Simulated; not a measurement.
Results of a calculation; reference values are marked as such.
Valence configurations of Ds (all share [Rn]). Level of theory: scalar-relativistic Kohn-Sham, SCAN, spin-polarised, spherical densities, finite nucleus; open shells are filled with parallel spins first (spin-orbit coupling, left out, can overturn this in heavy ions); meta-GGA in the generalised Kohn-Sham scheme; Fermi nuclear charge, rms radius 6.05 fm (estimated from 0.836 A^(1/3) + 0.57 fm) (a radial shooting solver on a logarithmic mesh with Libxc functionals). Order these by energy: 5f14 6d8.5 7s1 7p0.5; 5f14 6d8 7s2; 5f14 6d9.5 7p0.5; 5f13 6d10 7s1; 5f14 6d10; 5f14 6d9 7s1; 5f14 6d9 7p1; 5f14 6d9.5 7s0.5; 5f13.5 6d9.5 7s1; 5f14 6d8 7s1 7p1.

Answer. From the lowest, in eV above it: 5f14 6d8 7s2 0.000; 5f14 6d9 7s1 2.331; 5f14 6d9.5 7s0.5 3.859; 5f14 6d8.5 7s1 7p0.5 4.682; 5f14 6d10 5.335; 5f14 6d8 7s1 7p1 7.247; 5f14 6d9.5 7p0.5 7.703; 5f14 6d9 7p1 10.311; 5f13.5 6d9.5 7s1 28.162; 5f13 6d10 7s1 55.131. A standard periodic table (an extrapolation for this element) lists [Rn] 5f14 6d9 7s1 as the ground configuration; this level of theory puts 5f14 6d8 7s2 lower, by 2.331 eV. The energies are those of spherical high-spin densities, not of single terms.

Timing: 10 timed runs behind this needed 0.43 to 0.45 s of wall time each (median 0.44 s), on one thread (processor not recorded).
